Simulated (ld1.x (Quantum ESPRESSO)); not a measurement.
**Po: what ld1.x (Quantum ESPRESSO) 7.5 does with a changed input**

Command:

```bash
ld1.x < Po.in > Po.out
```

Input:

```
&input
   title='Po', zed=84., rel=1, dft='PBE', iswitch=3,
   config='[Xe] 4f14 5d10 6s2 6p2',
   nld=2, rlderiv=2.35, eminld=-4.0, emaxld=5.0, deld=0.02
 /
 &inputp
   pseudotype=3, zval=30.0, tm=.true., lloc=-1, rcloc=1.35,
   nlcc=.true., rcore=1.20,
   file_pseudopw='Po.UPF', file_wfcaegen='ae.wfc', file_wfcncgen='nc.wfc', file_beta='beta', file_chi='chi', file_wfcusgen='us.wfc'
 /
4
6S  1  0   2.00   0.00  1.60  1.75  0.0
6S  1  0   0.00  -2.15  1.60  1.75  0.0
6P  2  1   2.00   0.00  1.70  2.15  0.0
6P  2  1   0.00   1.45  1.70  2.15  0.0
 &test
   configts(1)='6s2 6p2'
 /
```

Output:

```
Program LD1 v.7.5

 %%%%%%%%%%%%%%%%%%%%%%%%%%%%%%%%%%%%%%%%%%%%%%%%%%%%%%%%%%%%%%%%%%%%%%%%%%%%%%
     Error in routine ld1_readin (1):
     supplied ( 30.00) and calculated (  6.00) valence charge do not match
 %%%%%%%%%%%%%%%%%%%%%%%%%%%%%%%%%%%%%%%%%%%%%%%%%%%%%%%%%%%%%%%%%%%%%%%%%%%%%%

     stopping ...
```

Question: This input was made by a single change from one that runs to its end. What was changed?

Answer: The change: valence charge typed as zval=30.0. The program refuses the input: "ld1_readin: supplied ( 30.00) and calculated (  6.00) valence charge do not match".
